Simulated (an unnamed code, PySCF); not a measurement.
Al(H)2(Me)(AsH3) (CH8AlAs), SMILES [AsH3].[CH3][AlH2] (of its parts, which are bonded in the computed structure), neutral, multiplicity 1. Atoms are numbered in the order given.

```xyz
11

Al    -0.9111     0.0612     1.3620
H     -0.5259    -1.1819     2.3009
H     -2.3118    -0.0103     0.5823
C     -0.0757     1.8189     1.6924
H     -0.5743     2.3090     2.5473
H     -0.1712     2.5074     0.8366
H      0.9929     1.7442     1.9532
As     0.5230    -0.7783    -0.7005
H      2.0175    -0.9704    -0.5772
H      0.5409    -0.0028    -1.9981
H      0.2056    -2.1313    -1.2920
```
Charge 0, spin multiplicity 1.

Coordinates come from a PBE0-D3(BJ)/def2-SVP optimisation.

Two levels are set side by side: PBE-D3(BJ)/def2-SVP (unnamed code) and PBE0-D3(BJ)/def2-SVP (unnamed code). Each level has its own optimised geometry; the coordinates shown are those of the second. Frequencies come from the Hessian of PySCF at each geometry. Differences are taken from unrounded values.

```csv
quantity,PBE0-D3(BJ),PBE-D3(BJ),PBE-D3(BJ) minus PBE0-D3(BJ)
mean bond length (Å),1.568,1.578,0.011
bond Al1–C4 (Å),1.974,1.984,0.010
bond Al1–As8 (Å),2.649,2.655,0.006
bond Al1–H2 (Å),1.605,1.615,0.010
bond Al1–H3 (Å),1.605,1.615,0.010
bond C4–H5 (Å),1.104,1.112,0.008
bond C4–H6 (Å),1.103,1.110,0.008
bond C4–H7 (Å),1.103,1.110,0.008
bond As8–H9 (Å),1.512,1.528,0.016
bond As8–H10 (Å),1.512,1.528,0.016
bond As8–H11 (Å),1.510,1.526,0.015
highest harmonic wavenumber (cm⁻¹),3145,3062,-83
mean harmonic wavenumber (cm⁻¹),1191,1151,-40
zero-point energy (kcal/mol),45.97,44.42,-1.54
```

Exact exchange shortens and stiffens bonds; PBE has none. Differences between two approximate levels are no errors against the true value.
